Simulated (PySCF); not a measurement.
Species: (Me2Al-mu-SeMe)2, C₆H₁₈Al₂Se₂.
Bonds: Al1–C2, Al1–C3, Al1–Se4, Al1–Se9, Se4–C5, Se4–Al6, Al6–C7, Al6–C8, Al6–Se9, Se9–C10. Hydrogens: H11, H12, H13 on C2; H14, H15, H16 on C3; H17, H18, H19 on C5; H20, H21, H22 on C7; H23, H24, H25 on C8; H26, H27, H28 on C10.

Level of theory: TDDFT B3LYP/def2-SVPD, vertical, gas phase, core orbitals frozen in the response in PySCF 2.14.0, density-fitted response routines. One conformer (not necessarily the lowest) at the PBE0-D3(BJ)/def2-SVP geometry, without solvent, vibrations or thermal averaging. Relativistic effects, spin–orbit coupling among them, are left out although an element past zinc is present.

Each state is given a Gaussian of 0.3 eV full width at half maximum, with ε(max) = 2.175×10⁸ f / Δν̃ (Δν̃ the width in cm⁻¹). The width is an assumption, not a result. The curve ends short of the highest state used, and states not computed would add to its high-energy end.

(λ (nm), ε (L mol⁻¹ cm⁻¹)): (209.6, 16723), (211.6, 11237), (213.6, 6399), (215.6, 3134), (217.5, 1417), (219.5, 597), (221.5, 354), (223.5, 424), (225.4, 664), (227.4, 1011), (229.4, 1355), (231.4, 1585), (233.4, 1626), (235.3, 1483), (237.3, 1199), (239.3, 865), (241.3, 561), (243.2, 338), (245.2, 180), (247.2, 88), (249.2, 39), (251.2, 16), (253.1, 6), (255.1, 2)

Problem. Locate the maxima and give the states behind the curve.

Solution. 233 nm (5.33 eV), ε about 1600, made up of S1 (47%) and S2 (53%) (ε in L mol⁻¹ cm⁻¹; maxima over ε = 5, shares over 10%). At its high-energy end, 5.91 eV, the curve is still rising (ε about 16000, from S5, S7 and S8). The states used: S1 5.31 eV (f 0.0086); S2 5.34 eV (f 0.0097); S3 5.81 eV (f 0.0004); S4 5.84 eV (f 0.0016); S5 5.96 eV (f 0.052); S6 5.97 eV (f 0.0050); S7 6.02 eV (f 0.097); S8 6.03 eV (f 0.090); S9 6.16 eV (f 0.0000); S10 6.37 eV (f 0.0001); S11 6.38 eV (f 0.010); S12 6.45 eV (f 0.0010); S13 6.46 eV (f 0.0046); S14 6.47 eV (f 0.0025); S15 6.51 eV (f 0.0007).

Problem. Coming from long wavelengths, where does ε first pass 100 L mol⁻¹ cm⁻¹?

Solution. At about 247 nm (5.02 eV), 0.29 eV below S1.

Problem. On this curve, what absorbance would a 10⁻⁵ mol/L sample give at 222 nm over a 1 cm path?

Solution. 222 nm is 5.585 eV, where ε is about 350 L mol⁻¹ cm⁻¹, so A = ε c l ≈ 0.0035 (Beer–Lambert, with the gas-phase spectrum and the assumed width).

Problem. What would ε be at 5.33 eV, the highest of these maxima, with half the width (0.15 eV)?

Solution. About 3200 L mol⁻¹ cm⁻¹ against 1640, a factor of about 1.96; a lone state at its own centre would give exactly 2.

On 2 threads of an Intel Xeon 6975P-C, shared host with 192 logical CPUs at a one-minute load of 76, this took 2.3 min wall, 4.9 min CPU (with the writing of density and orbital grids) and 3.2 GiB of memory at its peak.
